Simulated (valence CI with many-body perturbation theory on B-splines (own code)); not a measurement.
**Og XLVI: E2, M1 decay**

Method: valence CI with perturbative core correlation (CI+MBPT): five valence electrons over a frozen Dirac-Fock core [Xe] 4f14, a basis of 7 s, 7 p, 8 d, 6 f, 4 g, 1 h functions for each j, with the one-electron correlation potential Σ1 (screened to all orders), the two-electron term Σ2, the three-electron term Σ3, Breit, model QED; selected single and double excitations, second order for the rest (own B-spline code, finite nucleus).

The last digits are not significant, and no measured levels were compared; by estimate large intervals hold to a few tenths of a per cent, small ones and those within an open d or f shell to about a per cent. The list stops below the first excitations out of the core. Only levels of the ground parity were solved; by the run's estimate the other parity begins above the list, which can be wrong where configurations are misplaced. The start configuration was taken from a lighter ion of the sequence.

Lines 51 to 84 of 84 in falling wavelength, among levels below 148.16 eV, chosen from the decays that carry over 1 % of a level's rate. Wavelengths and rates use the calculated energies. Electric multipoles are in the length gauge, E1 and E2 with the static RPA response of the core. S is in atomic units (e²a₀⁴ for E2 and M2, e²a₀⁶ for E3), for M1 in squared Bohr magnetons. Weak lines are less certain than strong ones. Lines between different terms over intervals too small for the method are left out, as are lines whose strength nearly cancels. The highest levels of a list are the least certain.

Levels are named by their leading jj configuration (3d3/2^4 stands for four electrons in 3d with j = 3/2), which in mixed levels can hold well under half, so a name can repeat and another be missing. Letters in brackets count levels of one name in rising energy.

| λ vac (nm) | Upper | Lower | Type | A (s⁻¹) | S (a.u.) |
| --- | --- | --- | --- | --- | --- |
| 21.55 | (5d3/2^2 5d5/2^3) J=3/2 [c] | (5d3/2^3 5d5/2^2) J=3/2 [b] | M1 | 2.80e+05 | 4.16e-01 |
| 21.50 | (5d3/2^3 5d5/2^2) J=5/2 [b] | (5d3/2^4 5d5/2) J=5/2 | M1 | 1.84e+04 | 4.08e-02 |
| 21.50 | (5d3/2^3 5d5/2^2) J=5/2 [b] | (5d3/2^4 5d5/2) J=5/2 | E2 | 1.34e+04 | 3.31e-02 |
| 21.37 | (5d3/2^2 5d5/2^3) J=7/2 [c] | (5d3/2^3 5d5/2^2) J=5/2 [b] | M1 | 1.79e+05 | 5.18e-01 |
| 21.27 | (5d3/2^2 5d5/2^3) J=9/2 [b] | (5d3/2^3 5d5/2^2) J=7/2 [a] | M1 | 2.95e+05 | 1.05e+00 |
| 21.12 | (5d3/2^2 5d5/2^3) J=5/2 [c] | (5d3/2^3 5d5/2^2) J=3/2 [a] | M1 | 3.05e+05 | 6.39e-01 |
| 21.11 | (5d3/2^2 5d5/2^3) J=3/2 [b] | (5d3/2^3 5d5/2^2) J=3/2 [a] | M1 | 1.76e+05 | 2.46e-01 |
| 21.04 | (5d3/2^2 5d5/2^3) J=7/2 [b] | (5d3/2^3 5d5/2^2) J=7/2 [a] | M1 | 2.26e+04 | 6.25e-02 |
| 20.99 | (5d3/2^3 5d5/2^2) J=7/2 [b] | (5d3/2^4 5d5/2) J=5/2 | M1 | 2.67e+04 | 7.32e-02 |
| 20.91 | (5d3/2^3 5d5/2^2) J=1/2 | (5d3/2^4 5d5/2) J=5/2 | E2 | 9.81e+03 | 7.00e-03 |
| 20.90 | (5d3/2^2 5d5/2^3) J=7/2 [c] | (5d3/2^3 5d5/2^2) J=9/2 | M1 | 3.94e+05 | 1.07e+00 |
| 20.90 | (5d3/2^2 5d5/2^3) J=5/2 [c] | (5d3/2^3 5d5/2^2) J=7/2 [a] | M1 | 6.49e+05 | 1.32e+00 |
| 20.87 | (5d3/2^2 5d5/2^3) J=5/2 [d] | (5d3/2^3 5d5/2^2) J=3/2 [b] | M1 | 4.34e+05 | 8.79e-01 |
| 20.81 | (5d3/2^2 5d5/2^3) J=9/2 [c] | (5d3/2^3 5d5/2^2) J=7/2 [b] | M1 | 4.30e+05 | 1.43e+00 |
| 20.75 | (5d3/2^2 5d5/2^3) J=3/2 [a] | (5d3/2^3 5d5/2^2) J=5/2 [a] | M1 | 7.81e+05 | 1.03e+00 |
| 20.67 | (5d3/2^2 5d5/2^3) J=5/2 [b] | (5d3/2^3 5d5/2^2) J=5/2 [a] | M1 | 2.14e+04 | 4.20e-02 |
| 20.35 | (5d3/2^2 5d5/2^3) J=1/2 [b] | (5d3/2^3 5d5/2^2) J=3/2 [a] | M1 | 6.00e+05 | 3.75e-01 |
| 19.91 | (5d3/2^2 5d5/2^3) J=9/2 [c] | (5d3/2^3 5d5/2^2) J=9/2 | E2 | 9.77e+03 | 2.73e-02 |
| 19.70 | (5d3/2^2 5d5/2^3) J=7/2 [b] | (5d3/2^3 5d5/2^2) J=5/2 [a] | M1 | 6.63e+03 | 1.50e-02 |
| 19.58 | (5d3/2^2 5d5/2^3) J=3/2 [b] | (5d3/2^3 5d5/2^2) J=5/2 [a] | M1 | 2.62e+04 | 2.92e-02 |
| 19.40 | (5d3/2^2 5d5/2^3) J=3/2 [c] | (5d3/2^3 5d5/2^2) J=1/2 | M1 | 1.90e+05 | 2.05e-01 |
| 19.40 | (5d3/2^2 5d5/2^3) J=9/2 [c] | (5d3/2^3 5d5/2^2) J=11/2 | M1 | 8.10e+04 | 2.19e-01 |
| 19.34 | (5d3/2^2 5d5/2^3) J=3/2 [c] | (5d3/2^3 5d5/2^2) J=7/2 [b] | E2 | 9.87e+03 | 9.53e-03 |
| 19.09 | (5d3/2^2 5d5/2^3) J=9/2 [c] | (5d3/2^3 5d5/2^2) J=7/2 [a] | M1 | 2.62e+04 | 6.76e-02 |
| 18.92 | (5d3/2^2 5d5/2^3) J=3/2 [c] | (5d3/2^3 5d5/2^2) J=5/2 [b] | M1 | 8.24e+04 | 8.28e-02 |
| 18.88 | (5d3/2^3 5d5/2^2) J=3/2 [b] | (5d3/2^4 5d5/2) J=5/2 | M1 | 9.66e+04 | 9.65e-02 |
| 18.88 | (5d3/2^3 5d5/2^2) J=3/2 [b] | (5d3/2^4 5d5/2) J=5/2 | E2 | 8.59e+03 | 7.36e-03 |
| 18.79 | (5d3/2^2 5d5/2^3) J=7/2 [c] | (5d3/2^3 5d5/2^2) J=5/2 [a] | M1 | 1.20e+04 | 2.36e-02 |
| 18.79 | (5d3/2^2 5d5/2^3) J=5/2 [d] | (5d3/2^3 5d5/2^2) J=7/2 [b] | M1 | 6.93e+04 | 1.02e-01 |
| 18.40 | (5d3/2^2 5d5/2^3) J=5/2 [d] | (5d3/2^3 5d5/2^2) J=5/2 [b] | M1 | 9.47e+03 | 1.31e-02 |
| 17.52 | (5d3/2^2 5d5/2^3) J=5/2 [d] | (5d3/2^3 5d5/2^2) J=3/2 [a] | M1 | 1.06e+05 | 1.27e-01 |
| 17.38 | (5d3/2^2 5d5/2^3) J=5/2 [d] | (5d3/2^3 5d5/2^2) J=7/2 [a] | M1 | 1.22e+05 | 1.43e-01 |
| 16.45 | (5d3/2^2 5d5/2^3) J=5/2 [d] | (5d3/2^3 5d5/2^2) J=5/2 [a] | M1 | 9.86e+04 | 9.77e-02 |
| 10.06 | (5d3/2^2 5d5/2^3) J=3/2 [c] | (5d3/2^4 5d5/2) J=5/2 | E2 | 8.40e+03 | 3.10e-04 |

The calculation behind this took 4.6 min of wall time on one thread of Arm Neoverse V1. The host was shared with other jobs, which can slow a run.
